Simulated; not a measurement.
Reactions of C$_{2}$H$_{9}$ClSi$_{2}$, SMILES `C[Si](C)([SiH3])Cl`.

Computed with an electronic-structure code on PBE0-D4/def2-TZVP structures; ΔE is electronic, products minus reactants. CCSD(T)/CBS is the MP2 limit (def2-TZVPP, def2-QZVPP) plus CCSD(T) − MP2 in def2-TZVPP, frozen cores. This one scheme is used for every species, atoms too. DFT in def2-TZVPP. Open shells (•) are unrestricted, without spin–orbit coupling. Spin–orbit coupling would lower the free atoms: a little for C, Cl, Si. Bonds to Ga are less sure, by a few kJ/mol each and by 10 to 20 or more in all where they break to atoms, as the def2 sets lack core-valence functions. Scalar relativity is left out up to krypton. Each species was taken in one conformer, which may not be the lowest.

```json
{"reaction": "`C[Si](C)([SiH3])Cl` → `[SiH3]CC[SiH2]Cl`", "HF/CBS(def2) (kJ/mol)": "62", "MP2/CBS(def2) (kJ/mol)": "68", "r2SCAN-D4 (kJ/mol)": "80", "CCSD/CBS(def2) (kJ/mol)": "69", "CCSD(T)/CBS(def2) (kJ/mol)": "70"}
{"reaction": "`C[Si](C)([SiH3])Cl` + `C[O][Ga]([NH2])[Cl]` → `[NH2][Ga]([Cl])[O][SiH3]` + `C[Si](C)(C)Cl`", "HF/CBS(def2) (kJ/mol)": "-232", "MP2/CBS(def2) (kJ/mol)": "-227", "r2SCAN-D4 (kJ/mol)": "-206", "CCSD/CBS(def2) (kJ/mol)": "-218", "CCSD(T)/CBS(def2) (kJ/mol)": "-214"}
{"reaction": "`C[Si](C)([SiH3])Cl` + HCl → `C[Si](C)(Cl)Cl` + SiH₄", "HF/CBS(def2) (kJ/mol)": "-130", "MP2/CBS(def2) (kJ/mol)": "-122", "r2SCAN-D4 (kJ/mol)": "-112", "CCSD/CBS(def2) (kJ/mol)": "-114", "CCSD(T)/CBS(def2) (kJ/mol)": "-112"}
{"reaction": "`C[Si](C)([SiH3])Cl` + `CO[SiH](N)N` → `N[SiH](N)O[SiH3]` + `C[Si](C)(C)Cl`", "HF/CBS(def2) (kJ/mol)": "-229", "MP2/CBS(def2) (kJ/mol)": "-228", "r2SCAN-D4 (kJ/mol)": "-208", "CCSD/CBS(def2) (kJ/mol)": "-218", "CCSD(T)/CBS(def2) (kJ/mol)": "-215"}
{"reaction": "`C[Si](C)([SiH3])Cl` + HCl → `C[Si]([SiH3])(Cl)Cl` + CH₄", "HF/CBS(def2) (kJ/mol)": "-112", "MP2/CBS(def2) (kJ/mol)": "-110", "r2SCAN-D4 (kJ/mol)": "-108", "CCSD/CBS(def2) (kJ/mol)": "-104", "CCSD(T)/CBS(def2) (kJ/mol)": "-104"}
{"reaction": "`C[Si](C)([SiH3])Cl` + H₂O → `C[Si](O)([SiH3])Cl` + CH₄", "HF/CBS(def2) (kJ/mol)": "-119", "MP2/CBS(def2) (kJ/mol)": "-99", "r2SCAN-D4 (kJ/mol)": "-105", "CCSD/CBS(def2) (kJ/mol)": "-100", "CCSD(T)/CBS(def2) (kJ/mol)": "-99"}
{"reaction": "`C[Si](C)([SiH3])Cl` + H₂O → `C[Si](C)(O)[SiH3]` + HCl", "HF/CBS(def2) (kJ/mol)": "10", "MP2/CBS(def2) (kJ/mol)": "25", "r2SCAN-D4 (kJ/mol)": "15", "CCSD/CBS(def2) (kJ/mol)": "18", "CCSD(T)/CBS(def2) (kJ/mol)": "19"}
{"reaction": "`C[Si](C)([SiH3])Cl` + `N#COCN` → `C[Si](C)(Cl)C#N` + `NCO[SiH3]`", "HF/CBS(def2) (kJ/mol)": "-220", "MP2/CBS(def2) (kJ/mol)": "-216", "r2SCAN-D4 (kJ/mol)": "-178", "CCSD/CBS(def2) (kJ/mol)": "-210", "CCSD(T)/CBS(def2) (kJ/mol)": "-205"}
{"reaction": "`C[Si](C)([SiH3])Cl` → 2 C• + Cl• + 9 H• + 2 Si•", "HF/CBS(def2) (kJ/mol)": "3738", "MP2/CBS(def2) (kJ/mol)": "4884", "r2SCAN-D4 (kJ/mol)": "4877", "CCSD/CBS(def2) (kJ/mol)": "4816", "CCSD(T)/CBS(def2) (kJ/mol)": "4868"}
{"reaction": "`C[Si](C)([SiH3])Cl` + `C=C[Si](F)(F)Cl` → `C[Si](C)(Cl)/C=C\\[Si](F)(F)Cl` + SiH₄", "HF/CBS(def2) (kJ/mol)": "7", "MP2/CBS(def2) (kJ/mol)": "-7", "r2SCAN-D4 (kJ/mol)": "1", "CCSD/CBS(def2) (kJ/mol)": "1", "CCSD(T)/CBS(def2) (kJ/mol)": "-1"}
```

Largest T1 diagnostic: 0.014, for `N#COCN`.

Wall-clock times of runs on species here (2 to 18 atoms): CCSD(T)/def2-QZVPP single point (4 runs), 0.95 to 12 s each on 2 threads; PBE0-D4/def2-TZVPP single point (20 runs), 0.2 to 15 s each on 2 to 4 threads, plus one NVIDIA H100 GPU for 6 of the runs; r2SCAN-D4/def2-TZVPP single point (20 runs), 0.45 to 14 s each on 2 to 4 threads, plus one NVIDIA H100 GPU for 6 of the runs; MP2/def2-QZVPP single point (16 runs), 3.1 to 41 s each on 2 to 4 threads, plus one NVIDIA H100 GPU for 8 of the runs; PBE0-D4/def2-TZVP relaxation (20 runs), 0.65 to 76 s each on 2 to 4 threads, plus one NVIDIA H100 GPU for 8 of the runs; PBE0-D4/def2-TZVP vibrational analysis (13 runs), 0.8 s to 4.7 min each on 2 to 4 threads, plus one NVIDIA H100 GPU for one of the runs. They ran on various AMD EPYC and Arm Neoverse processors (where recorded). Some hosts and some GPUs were shared, and the program was a development build.
